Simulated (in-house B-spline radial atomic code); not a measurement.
The outermost shell (largest non-relativistic mean radius) with and without relativity; Dirac values are averaged over j. Computed with a B-spline radial code for spherical atoms: non-relativistic Hartree-Fock and Dirac-Hartree-Fock, averages of the configuration (point nuclei without relativity, finite nuclei with it).

| ion | configuration | outermost shell | radius non-relativistic (bohr) | radius Dirac (bohr) | radius change (%) | level non-relativistic (eV) | level Dirac (eV) | spin-orbit splitting (eV) |
| --- | --- | --- | --- | --- | --- | --- | --- | --- |
| Cr+ | [Ar] 3d5 | 3d | 1.3588 | 1.3667 | 0.58199 | -16.139 | -16.018 | 0.0815 |
| Mo+ | [Kr] 4d5 | 4d | 1.844 | 1.8669 | 1.2415 | -15.229 | -14.958 | 0.2071 |
| W+ | [Xe] 4f14 5d4 6s1 | 6s | 3.434 | 3.1101 | -9.4314 | -12.678 | -14.31 | - |
| Sg+ | [Rn] 5f14 6d3 7s2 | 7s | 3.5783 | 2.8863 | -19.339 | -12.412 | -16.24 | - |

Run times: 8 timed runs behind this took 0.05 to 3 s of wall time each (median 0.81 s), on one thread (processor not recorded).
